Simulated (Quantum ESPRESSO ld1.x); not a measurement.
Cf73+, configuration [Ar] 3d7.

All-electron calculation, Dirac Kohn-Sham, LDA (Slater exchange, VWN5 correlation), spin-unpolarised, spherical densities, point nucleus; open shells fill j = l - 1/2 first. Program: ld1.x of Quantum ESPRESSO 7.5.

Energy parts (eV):
part                    energy
total                  -747216
kinetic                 988209
electron-nucleus      -1819763
Hartree                  92788
exchange-correlation     -8450

Orbitals (lengths in bohr, moments of r in powers of bohr; <r^-3> diverges for s and p1/2):
orbital  occ.  eigenvalue (eV)      <r>       <r^4>  <r^-3>
1s1/2       2          -140907  0.01237   1.381e-07       -
2s1/2       2         -31315.1  0.05090  0.00001781       -
2p1/2       2         -30472.7  0.04083   9.967e-06       -
2p3/2       4         -25160.1  0.05180  0.00002093   45000
3s1/2       2         -11651.8   0.1295   0.0005618       -
3p1/2       2         -11300.2   0.1208   0.0004631       -
3p3/2       4         -9958.71   0.1385   0.0007621   12520
3d3/2       4         -9466.14   0.1183   0.0004507    2265
3d5/2       3         -9195.26   0.1234   0.0005170    1680

The highest occupied level is 3d5/2 at -9195.3 eV. Summed over all electrons, <r^2> = 0.3040 bohr^2, which gives a Langevin (diamagnetic) susceptibility term of -0.241 x 10^-6 cm^3/mol. For comparison, the ionisation energy in NIST's Atomic Spectra Database is 9290 eV (theoretical). In exact Kohn-Sham theory the highest level is minus the ionisation energy, but local and semilocal functionals leave it too shallow, through self-interaction and a potential that decays too fast; potentials with the right tail come closer. The density falls to 0.001 e/bohr^3 at r = 0.46 bohr.

Beside tabulated values, note that spin-unpolarised runs miss the spin-polarisation part of the exchange energy of open shells.

Time and hardware: the run behind this took 0.62 s on one thread (processor not recorded).
